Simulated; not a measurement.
Reactions of GeH5NOS (`[NH2][GeH]([OH])[SH]`).

Gas-phase electronic energies from the program, PBE0-D4/def2-TZVP geometries. CBS: MP2 limit from def2 TZ/QZ plus the TZ coupled-cluster correction, frozen cores. This one scheme is used for every species, atoms too. No spin–orbit coupling; open shells (•) take unrestricted orbitals. Spin–orbit coupling would lower the free atoms: a little for O, S; clearly for Ge. def2 core potentials past Kr. Bonds to Ge, Se, Te are less sure, by a few kJ/mol each and by 10 to 20 or more in all where they break to atoms, as the def2 sets lack core-valence functions. Scalar relativity is left out up to krypton. One conformer a species, not always the lowest.

Order these by ΔE at CCSD(T)/CBS, lowest first. (Estimate.)
A. `[NH2][GeH]([OH])[SH]` → Ge• + 5 H• + N• + O• + S•
B. `[NH2][GeH]([OH])[SH]` + H–F → `[NH2][GeH]([OH])[F]` + H₂S
C. `[NH2][GeH]([OH])[SH]` + H₂Se → `[OH][GeH]([SH])[SeH]` + NH₃
D. `[NH2][GeH]([OH])[SH]` + `OC[TeH]` → `[NH2][GeH]([SH])[TeH]` + `OCO`
E. `[NH2][GeH]([OH])[SH]` + `CCl` → `[NH2][GeH]([OH])[CH2]Cl` + H₂S
F. `[NH2][GeH]([OH])[SH]` → `[NH2][Ge][OH]` + H₂S
G. `[NH2][GeH]([OH])[SH]` → `NO` + `[SH][GeH]`
H. `[NH2][GeH]([OH])[SH]` + H₂ → `[NH2][GeH2][OH]` + H₂S

C (-11.9 kcal/mol), B (-6.3 kcal/mol), D (-4.2 kcal/mol), H (+10.4 kcal/mol), E (+15.0 kcal/mol), F (+21.7 kcal/mol), G (+92.0 kcal/mol), A (+693.5 kcal/mol).

Largest T1 diagnostic: 0.015, for `[SH][GeH]`.

Wall-clock times of runs on species here (2 to 11 atoms): PBE0-D4/def2-TZVP relaxation (17 runs), 0.15 to 80 s each on 2 to 4 threads, plus one NVIDIA H100 GPU for one of the runs; PBE0-D4/def2-TZVP vibrational analysis (15 runs), 0.15 s to 2.9 min each on 2 to 4 threads. They ran on AMD EPYC 7R13 or Arm Neoverse V1 (where recorded). Some hosts and some GPUs were shared, and the program was a development build.
